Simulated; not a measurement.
C4H8OSi, SMILES C(CC#C[SiH3])O.

Geometry optimised at PBE0-D3(BJ)/def2-SVP. This is a generated structure with no PubChem entry under its InChIKey; it may be hypothetical. One conformer was computed; it need not be the lowest.

Two levels are set side by side: PBE/def2-SVPD and CAM-B3LYP/def2-SVPD. Energy differences of separate SCF runs at the same geometry; the states with an electron removed or added have multiplicity 2 and 2. Differences are taken from unrounded values.

```tsv
quantity	CAM-B3LYP	PBE	PBE minus CAM-B3LYP
vertical ionisation energy (eV)	9.86	9.12	-0.74
vertical singlet–triplet gap (eV)	5.14	4.98	-0.16
```
